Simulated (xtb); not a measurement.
Here is a job for xtb.
```
$ xtb mol.xyz --gfn 2 --chrg -1 --uhf 1 --etemp 10000 --json

# file mol.xyz
12

C     -0.79209486     1.14402906     0.04294872
C     -1.40815868    -0.08704909    -0.05219417
C     -0.57965949    -1.28365722    -0.09711679
C      0.79209486    -1.14402906    -0.04294872
C      1.40815868     0.08704909     0.05219417
C      0.57965949     1.28365722     0.09711679
H     -1.41475422     2.04334103     0.07671036
H     -2.49017263    -0.17889071    -0.09381208
H     -1.04845221    -2.26117925    -0.17198459
H      1.41475422    -2.04334103    -0.07671036
H      2.49017263     0.17889071     0.09381208
H      1.04845221     2.26117925     0.17198459
```

**Question.** What does this run give for the total energy (a free energy at this electronic temperature), partial charges in atom order?

**Answer.** 
The total energy (a free energy at this electronic temperature) is -16.0350 Eh and the partial charges in atom order is C1 -0.08, C2 -0.10, C3 -0.10, C4 -0.08, C5 -0.10, C6 -0.10, H7 -0.08, H8 -0.07, H9 -0.07, H10 -0.08, H11 -0.07, H12 -0.07.
